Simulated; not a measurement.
Reactions of AlH$_{5}$O$_{2}$Si (`[OH][Al]([OH])[SiH3]`).

Program: an electronic-structure code. Geometries: PBE0-D4/def2-TZVP. ΔE: electronic, gas phase. CBS: MP2 limit from def2 TZ/QZ plus the TZ coupled-cluster correction, frozen cores. This one scheme is used for every species, atoms too. Functionals use def2-TZVPP. B3LYP here is the variant with VWN-RPA as its local correlation; programs differ in this. Open shells (•) are unrestricted, without spin–orbit coupling. Spin–orbit coupling would lower the free atoms: a little for Al, O, Si. For Br outer-core shells are correlated without core-valence functions, so the limit isn't a true one: a few kJ/mol of doubt a bond, and 10 to 20 or more in all where bonds break to atoms. Scalar relativity is left out up to krypton. One conformer a species, not always the lowest.

| reaction | ωB97M-V (kJ/mol) | B3LYP-D4 (kJ/mol) | PBE-D4 (kJ/mol) | CCSD(T)/CBS(def2) (kJ/mol) |
| --- | --- | --- | --- | --- |
| `[OH][Al]([OH])[SiH3]` + `BN[SiH2]Cl` → `BN([SiH3])[SiH2]Cl` + `[OH][AlH][OH]` | -36 | -30 | -11 | -33 |
| `[OH][Al]([OH])[SiH3]` + `BC(=C)O` → `C=C(O)B[SiH3]` + `[OH][AlH][OH]` | 20 | 23 | 22 | 23 |
| `[OH][Al]([OH])[SiH3]` + `O[SiH](Br)O[SiH3]` → `[SiH3]O[SiH](Br)O[SiH3]` + `[OH][AlH][OH]` | -100 | -99 | -70 | -97 |
| `[OH][Al]([OH])[SiH3]` → Al• + 5 H• + 2 O• + Si• | 3049 | 3032 | 3049 | 3072 |
| `[OH][Al]([OH])[SiH3]` + H₂O → `[OH][Al]([OH])[OH]` + SiH₄ | -131 | -128 | -106 | -126 |
| `[OH][Al]([OH])[SiH3]` + `O[SiH3]` → `[OH][Al]([OH])[O][SiH3]` + SiH₄ | -153 | -152 | -124 | -151 |
| `[OH][Al]([OH])[SiH3]` + CH₃NH₂ → `C[NH][Al]([OH])[OH]` + SiH₄ | -79 | -77 | -57 | -76 |
| `[OH][Al]([OH])[SiH3]` + CH₃SH → `C[S][Al]([OH])[SiH3]` + H₂O | 31 | 31 | 19 | 26 |
| `[OH][Al]([OH])[SiH3]` + H–F → `[OH][Al]([OH])[F]` + SiH₄ | -177 | -175 | -151 | -171 |
| `[OH][Al]([OH])[SiH3]` + `C=N` → `C=[N][Al]([OH])[SiH3]` + H₂O | 66 | 62 | 59 | 65 |

Largest T1 diagnostic: 0.018, for Al•.

Wall-clock times of runs on species here (2 to 13 atoms): PBE-D4/def2-TZVPP single point (21 runs), 0.2 to 13 s each on 2 to 4 threads, plus one NVIDIA H100 GPU for one of the runs; PBE0-D4/def2-TZVP vibrational analysis (15 runs), 0.8 s to 6.5 min each on 2 to 4 threads. They ran on various AMD EPYC, Arm Neoverse and Intel Xeon processors (where recorded). Some hosts and some GPUs were shared, so the times are rough. The program was a development build.
